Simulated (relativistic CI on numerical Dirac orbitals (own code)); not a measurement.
**Ions with 72 electrons, Hf I to Pa XX**

Calculated at this level of theory: Dirac-Coulomb-Breit CI, separate exchange-only KLI orbitals for each configuration, model QED, unscaled Slater integrals (own radial code, finite nucleus).

CI space (outside the closed core [Kr] 4d10 4f14): 5s²5p⁶5d⁴, 5s²5p⁶5d³6s, 5s²5p⁶5d³5f, 5s²5p⁵5d⁵, 5s5p⁶5d⁵, 5s²5p⁶5d³6d, 5s²5p⁶5d²6s², 5s²5p⁶5d5f6s², 5s²5p⁶5d6s²6d. Double excitations out of closed p, d and f shells are left out; levels of such configurations are missing from the list, as are those of other unlisted configurations, and high levels can miss mixing partners.

Energies above each ion's lowest level, in cm⁻¹. Levels are followed by their leading LS label, which can pass from one level to another where the coupling changes.

```csv
Ion,5s²5p⁶5d⁴ ⁵D0,5s²5p⁶5d⁴ ⁵D1,5s²5p⁶5d⁴ ⁵D2,5s²5p⁶5d⁴ ⁵D3,5s²5p⁶5d⁴ ³P1
Hf I,,,,,
Ta II,13323.8,13715.0,14381.2,15354.1,
W III,0.0,1461.9,3188.0,4848.5,12219.4
Re IV,0.0,2172.1,4590.6,6857.7,19517.5
Os V,0.0,3248.7,6543.7,9444.7,25049.0
Ir VI,0.0,4638.4,8937.2,12475.4,30310.7
Pt VII,0.0,6338.5,11752.4,15916.3,35758.2
Au VIII,0.0,8348.1,14975.6,19738.7,41567.6
Hg IX,0.0,10665.4,18591.4,23912.9,47824.6
Tl X,0.0,13289.4,22583.9,28409.2,54578.5
Pb XI,0.0,16220.3,26937.0,33200.9,61863.1
Bi XII,54163.2,19460.2,31636.4,38267.5,69704.8
At XIV,?,?,?,?,?
Rn XV,78168.6,31081.4,47703.6,55022.9,96801.7
Fr XVI,87490.9,35612.2,53695.6,61131.3,107098.5
Ra XVII,97506.0,40486.3,60004.9,67517.6,118065.8
Ac XVIII,108234.7,45713.8,66635.7,74196.3,129726.7
Th XIX,119700.6,51306.3,73596.3,81184.4,142107.2
Pa XX,131925.6,57274.7,80895.8,88498.3,155230.5
```

(1) Fill in the row of At XIV.

In the calculation the lowest level changes from 5s²5p⁶5d²6s² ³F2 to 5s²5p⁶5d³6s ⁵F1 at Ta II; from 5s²5p⁶5d³6s ⁵F1 to 5s²5p⁶5d⁴ ⁵D0 at W III.

Between Z = 88 and 91 the energy of 5s²5p⁶5d⁴ ⁵D0 follows a local power law Z^9.0. For orientation: electrostatic splittings inside a shell grow about linearly with the screened charge, excitations that change n as its square, and fine structure as its fourth power; written in Z itself the exponents are larger, since the screened charge grows faster in proportion.

The members near neutrality are the least accurate: they can be off by several eV, miss lower levels of configurations outside the list, or start from a wrong lowest level.

Results:

(1) 5s²5p⁶5d⁴ ⁵D0 69518.6, 5s²5p⁶5d⁴ ⁵D1 26884.3, 5s²5p⁶5d⁴ ⁵D2 42027.2, 5s²5p⁶5d⁴ ⁵D3 49180.1, 5s²5p⁶5d⁴ ³P1 87151.7 (cm⁻¹).

Time and hardware: 19 timed runs behind this took 1.5 to 2 s of wall time each (median 1.6 s), on one thread of Intel Xeon Platinum 8259CL (Skylake/Cascade Lake). The hosts were shared with other jobs, which can slow a run.
